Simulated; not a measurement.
Program: an electronic-structure code.

input.yaml

```yaml
crystal:
  periodic: [false, false, false]
  atoms:
    - { symbol: Si, position_ang: [0.002469, -0.067795, 0.015923] }
    - { symbol: O, position_ang: [0.136986, -0.257694, 1.755492] }
    - { symbol: H, position_ang: [-0.854953, -0.317949, 2.04992] }
    - { symbol: Si, position_ang: [2.147625, 0.051276, -0.69739] }
    - { symbol: H, position_ang: [2.89606, -1.151167, -0.362165] }
    - { symbol: H, position_ang: [2.184706, 0.200698, -2.145026] }
    - { symbol: H, position_ang: [2.846853, 1.190689, -0.121847] }
    - { symbol: Si, position_ang: [-1.118826, 1.831838, -0.55306] }
    - { symbol: H, position_ang: [-2.5018, 1.797157, -0.096745] }
    - { symbol: H, position_ang: [-0.50494, 3.024253, 0.013526] }
    - { symbol: H, position_ang: [-1.145873, 1.999268, -1.999633] }
    - { symbol: Si, position_ang: [-1.055979, -1.838422, -0.950909] }
    - { symbol: H, position_ang: [-2.319363, -2.128463, -0.286059] }
    - { symbol: H, position_ang: [-1.358376, -1.56173, -2.348564] }
    - { symbol: H, position_ang: [-0.254691, -3.05326, -0.908864] }
basis:
  gaussian: { orbitals: STO-3G }
hamiltonian:
  xc: pbe
  dispersion: d4
md:
  timestep: 0.5
  n_steps: 25
  ensemble: NVE
  temperature: 1500.0
  initial_velocities: maxwell_boltzmann
  seed: 666398
  friction: 0.02
```

Command:

```bash
$ dft run input.yaml --threads 1 --pin off --max-ram 2048MiB --backend cpu --events-out ev --progress --plain --runs-dir out
```

Q: What does the program answer?

A: The input was rejected before any iteration.

```
Error: YAML parse error: error: line 27 column 13: unknown variant `NVE`, expected one of nve, nve_milne, nvt_langevin, nvt_nose_hoover, npt_langevin
  --> <input>:27:13
   |
25 |   timestep: 0.5
26 |   n_steps: 25
27 |   ensemble: NVE
   |             ^ unknown variant `NVE`, expected one of nve, nve_milne, nvt_langevin, nvt_nose_hoover, npt_langevin
28 |   temperature: 1500.0
29 |   initial_velocities: maxwell_boltzmann
```

Timing: the PBE-D4/STO-3G dynamics run behind this (15 atoms in its input) lasted 0.02 s of wall time on one thread of Arm Neoverse V2. The host was shared, so the time is rough. The program was a development build.
